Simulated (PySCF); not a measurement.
# Frontier orbitals and the lowest excitations

C₄H₁₂Si.
Z-matrix (Å and degrees, GFN2-xTB geometry), rows numbered from 1:
```
C 
C   1  1.5295
C   2  1.5295  1  108.72
C   2  1.5295  1  108.73  3   118.22
Si  2  1.9170  1  110.15  3  -120.93
H   1  1.0905  2  110.45  3   -58.99
H   1  1.0885  2  110.95  3  -178.80
H   1  1.0884  2  110.92  3    60.77
H   3  1.0884  2  110.98  1   178.99
H   3  1.0905  2  110.43  1    59.20
H   3  1.0884  2  110.94  1   -60.55
H   4  1.0905  2  110.47  1   -59.19
H   4  1.0883  2  110.96  1    60.60
H   4  1.0884  2  110.96  1  -178.97
H   5  1.4645  2  109.23  1   -60.13
H   5  1.4644  2  109.25  1    59.80
H   5  1.4643  2  109.34  1   179.86
```

The calculation used TDDFT PBE0/def2-SVPD, vertical, gas phase, core orbitals frozen in the response in PySCF.

Frontier orbitals with the atoms that hold most of them (Löwdin shares over 4%, at most four atoms; ? is withheld):

```csv
orbital,ε (eV),atoms
LUMO+2,1.39,"Si5 30%, C3 10%, H17 10%, H16 8%"
LUMO+1,1.01,"Si5 49%, H17 12%, H16 12%, H15 12%"
LUMO,?,"Si5 24%, C3 8%, C4 8%, C1 8%"
HOMO,-7.91,?
HOMO-1,-9.27,"C2 21%, C4 21%, C3 11%, C1 8%"
HOMO-2,-9.27,"C2 21%, C1 18%, C3 16%, Si5 8%"
HOMO-3,-9.59,"Si5 31%, H15 21%, H16 15%, C3 7%"
```

Which atoms hold the HOMO, and with what shares?

C2 (bonded to 3 C and Si) 32%; Si5 (bonded to C and 3 H) 22%; C4 (bonded to C and 3 H) 7%; C1 (bonded to C and 3 H) 7%. By element: carbon 47% or more, silicon 22%.

What is the LUMO energy, and the HOMO–LUMO gap?

ε(LUMO) = 0.46 eV; the gap is 8.36 eV (0.3073 hartree).

Within 0.005 eV of a neighbour in this list lie HOMO-2/HOMO-1 (point group found: C3v); within a degenerate set the shares of single atoms can hang on how the components are chosen.

How does S1 compare with the orbital gap of 8.36 eV?

S1 is at 7.25 eV (f = 0.0033), 1.11 eV below the gap, made of HOMO→LUMO (99%). 

One configuration dominates each of S1 and S2. Which, and how do the shares of the two leading atoms of either orbital change from the occupied to the empty one?

- S1 (7.25 eV, f 0.0033), HOMO→LUMO (99%): C2 32% → at most 9%, Si5 22% → 24%, C3 at most 8% → 8%
- S2 (8.02 eV, f 0.409), HOMO→LUMO+1 (96%): C2 32% → at most 13%, Si5 22% → 49%, H17 at most 8% → 12%

Orbitals of the list HOMO-3 to LUMO+2 that lie within 0.01 eV of each other are written together with a slash and their weights summed (≥ marks a lower bound); for degenerate orbitals outside that list single weights are arbitrary.

Hardware: one thread, Arm Neoverse V2, no GPU, shared host. Cost: 28 s of wall time.
